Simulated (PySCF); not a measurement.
Dipole moment and polarisability of Cu(SMe2)(CN)

Cu(SMe2)(CN), C₃H₆CuNS (singlet state).
Structure used (PBE0-D3(BJ)/def2-SVP), in Å, numbered top down from 1:
```
atom  x, y, z in Å
Cu1    0.6187   -0.6893   -1.5221
S2     0.5294   -0.6059    0.6997
C3    -1.2454   -0.7063    1.0365
C4     0.8587    1.1358    1.0593
H5    -1.8064    0.0167    0.4295
H6    -1.4265   -0.5351    2.1069
H7    -1.5605   -1.7249    0.7743
H8     0.2231    1.7943    0.4524
H9     0.7014    1.3254    2.1305
H10    1.9123    1.3176    0.8117
C11    0.6502   -0.7080   -3.3814
N12    0.6603   -0.7031   -4.5462
```

Level: wB97X-D/def2-SVPD (PySCF), static field, nuclei fixed, core orbitals frozen in the response. The polarisability tensor in these axes (au):

```
x    72.77   4.47  -4.66
y     4.47  71.48   5.09
z    -4.66   5.09 100.32
```

Problem. What are the eigenvalues, a third of the trace, and Δα (Δα² = ½Σ(αi − αj)² over the three pairs)?

Solution. Principal values 66.22, 76.63 and 101.71 au; mean 81.52 au = 12.08 Å³ = 13.44 × 10⁻⁴⁰ C²·m²/J; Δα = 31.60 au (39 % of the mean).

Problem. What is the dipole moment, and where does it point?

Solution. (-1.69, 1.83, 10.62) D, 10.91 D in size, pointing from the negative to the positive side. Measured along this direction, the outermost atoms are N12 at the negative end and H9 and H6 at the positive end.

Problem. What are the principal values of the traceless quadrupole moment, Θ = ½Σq(3rr − r²1), about the centre of nuclear charge?

Solution. -27.91, 10.82, 17.09 D·Å. The values depend on the origin, since the dipole doesn't vanish. The electronic extent ⟨r²⟩ about the same centre is 1274 bohr², a root-mean-square distance of 2.17 Å for the 76 electrons.

Problem. Sum over states: ᾱ = Σ f/ω², ω in Eh. What share falls to these 15 lowest TDDFT singlets (eV, f)? 5.33, 0.0381; 5.64, 0.0079; 5.73, 0.0427; 5.84, 0.0119; 5.98, 0.0043; 6.00, 0.0157; 6.04, 0.0009; 6.14, 0.0501; 6.34, 0.0007; 6.36, 0.0037; 6.43, 0.0254; 6.45, 0.0398; 6.47, 0.1614; 6.50, 0.0036; 6.64, 0.0010.

Solution. They add up to 7.99 au, 9.8 % of the 81.52 au; the largest single term is 2.86 au, from the state at 6.47 eV. Terms in order: 0.99, 0.18, 0.96, 0.26, 0.09, 0.32, 0.02, 0.98, 0.01, 0.07, 0.45, 0.71, 2.86, 0.06, 0.02 au. Higher excitations give the rest. The strengths listed sum to 0.407.

Problem. What depolarisation ratio follows for Rayleigh scattering of linearly polarised light, taking the static tensor?

Solution. ρ = 3Δα²/(45ᾱ² + 4Δα²) = 2996.4/(299053 + 3995.2) = 0.00989.

Isolated species at its PBE0-D3(BJ)/def2-SVP geometry, gas phase.

These values come from a run that also computed excited states. The run took 47 s (grids of density and orbitals included) on Intel Xeon 6975P-C, one thread, on a shared host, and the process peaked at 0.92 GiB of memory.

wB97X-D is run here without its empirical dispersion term; that term would change no orbital, density or response property at a fixed geometry.
